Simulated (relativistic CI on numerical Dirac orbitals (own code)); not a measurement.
Es²¹⁺: sensitivity of the levels to the model

Base calculation: Dirac-Coulomb-Breit CI, separate exchange-only KLI orbitals for each configuration, QED by a radiative potential, unscaled Slater integrals.

Configurations in the expansion (outside the closed core [Kr] 4d10 4f14): 5s2 5p6 5d10, 5s2 5p6 5d9 5f, 5s2 5p6 5d9 6s, 5s2 5p6 5d9 5g, 5s2 5p5 5d10 5f, 5s2 5p6 5d9 6p, 5s2 5p6 5d9 6d, 5s2 5p5 5d10 5g, 5s 5p6 5d10 5f. Double excitations out of closed p, d and f shells are left out; levels of such configurations are missing from the list, as are those of other unlisted configurations, and high levels can miss mixing partners.

Variants: (1) valence Slater integrals scaled by 0.9; (2) QED terms removed; (3) non-relativistic limit. Shifts of the energy above 5s2 5p6 5d10 1S_0, in cm⁻¹, for the lowest level and the first level of each name with at least 55 % of one term (blank where a level changes its place among those of its configuration and J or its character, or is not in the variant):

```
               Level     Base    Δ(1)   Δ(2)     Δ(3)
   5s2 5p6 5d10 1S_0        0       0      0        0
 5s2 5p6 5d9 6s 3D_3  1037642    +465  -3216  +445466
5s2 5p6 5d9 5f 3P°_0  1099785   +5219   +160    +6644
5s2 5p6 5d9 5f 3P°_1  1112796   +4366   +144    -6367
5s2 5p6 5d9 5f 3H°_5  1135069   +1877   +158    -3625
5s2 5p6 5d9 5f 3H°_6  1149526   +2777    +65   -18081
5s2 5p6 5d9 5f 3F°_3  1150443    +451   +149    +1053
 5s2 5p6 5d9 6s 3D_1  1164106    +388  -3480  +319002
5s2 5p6 5d9 5f 3F°_4  1174569    +227    +65   -23073
5s2 5p6 5d9 5f 3G°_5  1183809    -727    +63         
5s2 5p6 5d9 5f 3D°_1  1209293    +478     +6   -56439
5s2 5p6 5d9 5f 3H°_4  1256571   +1908    -99         
5s2 5p6 5d9 5f 3G°_3  1290858   -1053   -126  -121104
5s2 5p6 5d9 6p 3F°_2  1436707    +861   -936  +263453
5s2 5p6 5d9 5f 1P°_1  1520721  -24905   -152   -68651
5s2 5p6 5d9 6p 3F°_4  1573961    +409   -707  +126199
5s2 5p6 5d9 6p 1P°_1  1583113    -758   -702  +132537
5s2 5p6 5d9 6p 3D°_3  1590426   -1238   -707         
5s2 5p6 5d9 6p 3P°_0  1689878   +1410   -971     -457
 5s2 5p6 5d9 6d 1P_1  2023970    +979   -205   +67070
 5s2 5p6 5d9 6d 3G_5  2026769    +801   -207   +61424
 5s2 5p6 5d9 6d 3D_3  2037048    -228   -208   +58621
```

At this charge energies of transitions that change n are usually good to better than 1 %, and those within a shell (Δn = 0) to a few per cent.

Ionisation energy from the two ground configurations alone: base 575.647 eV. The NIST ASD value (theoretical) is 576 eV.

LS names give the leading component of a level, which can be under half, so a name can repeat, a term be missing and a line seem to break the LS rules.

Time and hardware: 4 timed runs behind this took 0.82 to 1.3 s of wall time each, on one thread of Arm Neoverse N1. The hosts were shared with other jobs, which can slow a run.
